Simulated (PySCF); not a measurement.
AlH5OP2, SMILES [Al]([PH2])([PH2])[OH]. Atoms are numbered in the order given.

```xyz
9

Al     0.3280    -0.1893    -0.1070
O      1.7730    -0.9099    -0.6610
H      2.4809    -1.3049    -0.1446
P     -0.1266     0.0543     2.1815
H      0.2723    -1.2858     2.4881
H     -1.5058    -0.2854     2.0138
P     -0.9807     0.7865    -1.7745
H     -2.2083     0.3701    -1.1688
H     -0.8789    -0.3666    -2.6143
```
Charge 0, spin multiplicity 1.

Geometry: B3LYP-D3(BJ)/def2-SVP. The structure was generated by enumeration; whether it is a known compound was not checked. One conformer was computed; it need not be the lowest.

Calculation: PBE/def2-TZVP (PySCF).

ESP charges are fitted to the potential on shells at 1.4 to 2.0 van der Waals radii. Atomic charges (e):

```
atom  meta-Löwdin    IAO  ESP fit  Löwdin  Mulliken
----  -----------  -----  -------  ------  --------
Al1          0.74   0.80     0.62       …      0.42
O2          -0.74  -0.79    -0.70   -0.12     -0.49
H3           0.35   0.36     0.40       …      0.30
P4          -0.26  -0.22    -0.28       …     -0.29
H5           0.04   0.01     0.04    0.04      0.08
H6           0.04   0.02     0.05    0.04      0.09
P7          -0.24  -0.21    -0.25       …     -0.29
H8           0.03   0.01     0.04    0.04      0.08
H9           0.04   0.02     0.07    0.05      0.09
```

Task: Fill in the missing entries. (Estimate from the structure and the level; the computed values follow.)

Result: 
- Al1, Löwdin: -0.34
- H3, Löwdin: 0.18
- P4, Löwdin: 0.05
- P7, Löwdin: 0.06
